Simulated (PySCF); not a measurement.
Problem. Write a Z-matrix for `C=COCCCC` as optimised with GFN2-xTB.

Solution. 
Z-matrix in Å and degrees, rows numbered from 1:
```
C 
C   1  1.3240
O   2  1.3511  1  128.85
C   3  1.4142  2  117.74  1     0.06
C   4  1.5241  3  108.14  2  -179.89
C   5  1.5257  4  111.81  3  -179.97
C   6  1.5235  5  111.70  4   179.87
H   1  1.0747  2  123.49  3    -0.06
H   1  1.0733  2  119.95  3  -180.00
H   2  1.0823  1  121.80  3  -179.97
H   4  1.0991  3  109.90  2    59.63
H   4  1.0990  3  109.90  2   -59.43
H   5  1.0913  4  108.61  3   -58.41
H   5  1.0913  4  108.61  3    58.47
H   6  1.0923  5  109.32  4   -58.92
H   6  1.0922  5  109.29  4    58.69
H   7  1.0875  6  110.51  5   180.00
H   7  1.0876  6  110.54  5   -59.95
H   7  1.0876  6  110.52  5    59.97
```

Of the pairs four or more bonds apart, C4···H8 is among the closest relative to their van der Waals radii: 2.64 Å, 91 % of the sum of Bondi's values. The 4 C–C bonds span 1.324 Å (C1=C2, drawn double) to 1.526 Å (C5–C6, drawn single), a spread of 0.202 Å. The 7 heavy atoms lie in one plane (0.001 Å rms). O3 (ether oxygen) is bent (angle 117.7°).

Structure optimised with GFN2-xTB, isolated species.

Point group: Cs (every atom within 0.08 Å of its image). Not checked by GFN2-xTB frequencies. The numbers are those of one conformer (C1–C2–O3–C4 0°, C2–O3–C4–C5 180°, O3–C4–C5–C6 180°, C4–C5–C6–C7 180°).

All values are computed, not measured.

The B3LYP/pcJ-1 indirect spin-spin coupling run behind this (19 atoms in its input) took 92 s of wall time on one thread (processor not recorded).
